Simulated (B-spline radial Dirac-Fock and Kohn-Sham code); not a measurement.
**EELS cross sections of the No N5 edge**

System: the free nobelium atom, 1s2 2s2 2p6 3s2 3p6 3d10 4s2 4p6 4d10 4f14 5s2 5p6 5d10 5f14 6s2 6p6 7s2. Calculated with an atomic code on a B-spline grid, using the first Born approximation with generalised oscillator strengths from a Dirac-Hartree-Slater potential (longitudinal and transverse terms; continuum final states only, so no white lines or fine structure). The edge is taken at 1063.1 eV (orbital energy of the model).

Partial cross sections σ(β, Δ) in barn, integrated over a window Δ above the edge and up to the collection semi-angle β, for parallel illumination:

```tsv
E₀ (kV)	β (mrad)	Δ = 25 eV	Δ = 50 eV	Δ = 100 eV	Δ = 200 eV	Δ = 300 eV
60	20	80.0	209	471	963	1370
80	10	40.5	107	239	474	660
80	50	140	349	796	1790	2670
80	100	177	420	950	2250	3480
100	5	17.5	46.2	103	199	274
100	10	43.8	115	259	517	725
120	5	20.0	52.6	117	228	315
200	5	27.0	71.6	161	317	442
200	20	?	?	?	?	?
300	5	32.7	86.9	196	392	551
300	10	52.7	139	316	652	935
300	20	72.4	186	425	920	1350
300	50	93.1	227	515	1190	1820
300	100	96.8	235	532	1240	1900
```

Q: Give the row for 200 kV and 20 mrad.

A: 74.9 b for 25 eV, 194 b for 50 eV, 442 b for 100 eV, 942 b for 200 eV, 1370 b for 300 eV.
